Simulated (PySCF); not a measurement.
dimethyl carbonate (C$_{3}$H$_{6}$O$_{3}$), singlet, at a GFN2-xTB geometry. Base run: HF/STO-3G in PySCF.

Geometry (Å):
```xyz
12

C      2.3252     0.0999     0.0503
O      1.1048    -0.5444     0.3936
C     -0.0023     0.0604    -0.0383
O     -0.0404     1.0761    -0.6721
O     -1.0602    -0.6505     0.3533
C     -2.3241    -0.1264    -0.0340
H      2.3357     1.1246     0.4268
H      3.1115    -0.4876     0.5164
H      2.4538     0.1213    -1.0336
H     -3.0648    -0.8097     0.3724
H     -2.4010    -0.0793    -1.1220
H     -2.4626     0.8771     0.3730
```
Charge 0, spin multiplicity 1.
All else is at PySCF's defaults.
Base energy -337.23174 Eh.

Each row names what was changed in the base input (with any setting that the change needs).

```tsv
change	ΔE vs base (eV)	<S^2>	SCF cycles	dipole (D)
base	0.00	0.000	10	0.13
reference = unrestricted	0.00	0.000	15	0.13
charge = 1; multiplicity = 2	7.89	1.185	17	-
charge = 1; multiplicity = 4; reference = restricted open-shell	11.15	3.750	17	-
charge = 0; multiplicity = 3	?	?	20	1.54
charge = -1; multiplicity = 2	8.09	0.754	11	-
charge = 0; multiplicity = 5; reference = restricted open-shell	15.59	6.000	21	0.95
charge = 1; multiplicity = 4	?	?	19	-
charge = 0; multiplicity = 5	15.37	6.019	23	0.95
charge = 2; multiplicity = 1	27.85	0.000	31	-
charge = 0; multiplicity = 3; reference = restricted open-shell	4.43	2.000	12	1.54
```

Complete the blanks.


- charge = 0; multiplicity = 3, ΔE vs base (eV): 4.37
- charge = 0; multiplicity = 3, <S^2>: 2.004
- charge = 1; multiplicity = 4, ΔE vs base (eV): 11.04
- charge = 1; multiplicity = 4, <S^2>: 3.761

Open shells are given as the SCF converged; they aren't shown to be the lowest states, and a large step between rows can be another state.

All states are at the same geometry, so the differences are vertical. Another spin state of an ion may lie lower. Anions depend strongly on diffuse functions, and one that lies above the neutral species isn't bound at this level. A row whose <S^2> is well above S(S+1) is a mixture of spin states.
